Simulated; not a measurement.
Exchange energies: the exact (Fock) value of the Kohn-Sham orbitals and density-functional approximations, in hartree. Species: Fr [Rn] 7s1; Yb [Xe] 4f14 6s2; Be2+ [He]; Sr+ [Kr] 5s1; Hg [Hg]. Method: non-relativistic Kohn-Sham, exchange-only B88, spin-polarised, spherical densities, point nucleus; computed with a radial shooting solver on a logarithmic mesh with Libxc functionals. Every spin shell is full or empty, so the densities are truly spherical. Functionals are evaluated on that one density, not self-consistently.

| functional | Fr | Yb | Be2+ | Sr+ | Hg |
|---|---|---|---|---|---|
| exact | -394.291 | -275.747 | -2.26616 | -101.753 | -345.000 |
| LDA | -379.69 | -265.30 | -1.9489 | -96.226 | -331.99 |
| B88 | -394.37 | -276.72 | -2.2572 | -101.81 | -345.32 |
| RPBE | -393.23 | -275.92 | -2.2690 | -101.57 | -344.33 |
| PW91 | -394.30 | -276.66 | -2.2373 | -101.77 | -345.26 |
| OPTX | -401.94 | -281.27 | -2.2606 | -102.69 | -351.63 |
| WC | -391.77 | -274.68 | -2.1846 | -100.78 | -342.96 |
| SOGGA | -387.25 | -271.23 | -2.1265 | -99.203 | -338.88 |
| G96 | -395.98 | -277.76 | -2.2659 | -102.08 | -346.70 |
| EV93 | -392.00 | -275.23 | -2.3649 | -101.67 | -343.32 |
| revTPSS | -390.61 | -273.96 | -2.2710 | -100.90 | -341.98 |
| r2SCAN | -393.39 | -275.89 | -2.2721 | -101.71 | -344.46 |
| Tao-Mo | -390.86 | -274.18 | -2.2742 | -101.04 | -342.21 |
| MVS | -394.42 | -276.44 | -2.2727 | -101.79 | -345.32 |

Run times: 5 timed runs behind this took 0.11 to 0.45 s of wall time each (median 0.45 s), on one thread (processor not recorded).
